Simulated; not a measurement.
The cluster B4C⁺, relaxed as a quartet with UKS PBE0-D4/def2-SVP, starting from the PBE0-D4/def2-SVP geometry of the charge +1 doublet. Force threshold 0.02 eV/Å.

At PBE0-D4/def2-SVP a doublet of charge 1 lies 1.76 eV below the quartet, each at its own geometry. The structure comes from a short search, and lower isomers may exist.

Start:

```xyz
5

B     1.503    0.392   -0.210
B    -1.111   -0.185   -0.390
B    -0.937   -0.445    1.175
B     0.213    0.269   -1.142
C     0.332   -0.032    0.567
```

(1) Estimate the energy that the relaxation releases and the steps that it takes.

(2) Does the start keep its bonding and symmetry?

(3) Predict the relaxed structure.

Results:

(1) 19.8 kcal/mol, in 13 steps; 17 s on 4 threads of Arm Neoverse V2 on a shared host. No frequencies were taken in this run, so the end may be a saddle point.

(2) By distances, no bond broke or formed. The bond that changes most is B2–B3, from 1.60 to 1.88 Å (atoms count from 1). Point group C2v at the start, Cs at the end, both within 0.05 Å.

(3) 
```xyz
5

B     1.568    0.406   -0.194
B    -1.101   -0.168   -0.476
B    -0.883   -0.468    1.362
B     0.263    0.277   -1.125
C     0.153   -0.047    0.433
```
Bond lengths: 4 × B–C 1.45 to 1.61 Å; 3 × B–B 1.58 to 1.88 Å.
